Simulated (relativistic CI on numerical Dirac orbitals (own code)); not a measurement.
## Lr LXIV: q coefficients and field-shift factors

Computed by Dirac-Coulomb-Breit CI, separate exchange-only KLI orbitals for each configuration, derivatives by finite differences, unscaled Slater integrals, QED left out (own radial code, finite nucleus).

Configurations in the expansion (outside the closed core [Ar] 3d10 4s2): 4p6.4d4, 4p6.4d3.4f, 4p5.4d5, 4p6.4d2.4f2, 4p6.4d2.5s2. Levels of other configurations are missing.

With x = (α/α₀)² − 1 an excitation energy changes as ω = ω₀ + qx; K = 2q/ω₀ is the relative enhancement. Terms are leading LS components, so labels can repeat. The field-shift factor is F = δν/δ⟨r²⟩ for the transition from the lowest level.

Lowest level 4p6.4d4 3P_0.

```
       Level  ω₀ (cm⁻¹)   q (cm⁻¹)  F (GHz/fm²)
4p6.4d4 5D_1     786931     872800          130
4p6.4d4 3F_4     855043     868200          133
4p6.4d4 5D_2     874139     876800          134
4p6.4d4 3F_3     889613     874700          135
4p6.4d4 5D_2    1616572  1.741e+06          262
4p6.4d4 5D_0    1620034  1.746e+06          263
4p6.4d4 3H_4    1640458  1.743e+06          263
4p6.4d4 5D_3    1648710  1.746e+06          264
4p6.4d4 3H_5    1670486  1.739e+06          264
4p6.4d4 1I_6    1689764  1.736e+06          264
4p6.4d4 3D_1    1696816  1.749e+06          266
4p6.4d4 3F_3    1708471   1.74e+06          265
4p6.4d4 3G_4    1718843  1.742e+06          266
4p6.4d4 3F_2    1725211  1.745e+06          266
4p6.4d4 3F_2    1787123  1.746e+06          269
4p6.4d4 3F_4    1816730  1.747e+06          270
4p6.4d4 1D_2    1886439  1.755e+06          274
4p6.4d4 1S_0    1976605  1.764e+06          279
4p6.4d4 5D_4    2472470  2.617e+06          395
4p6.4d4 5D_3    2476318  2.616e+06          395
4p6.4d4 3D_1    2501795  2.617e+06          396
4p6.4d4 3G_5    2516992  2.616e+06          397
4p6.4d4 3H_6    2521785  2.613e+06          397
```

At this charge energies of transitions that change n are usually good to better than 1 %, and those within a shell (Δn = 0) to a few per cent.

Task: Which transition from the lowest level has the largest |K|?

Result: 4p6.4d4 5D_1 at 786931 cm⁻¹, K = 2.22.
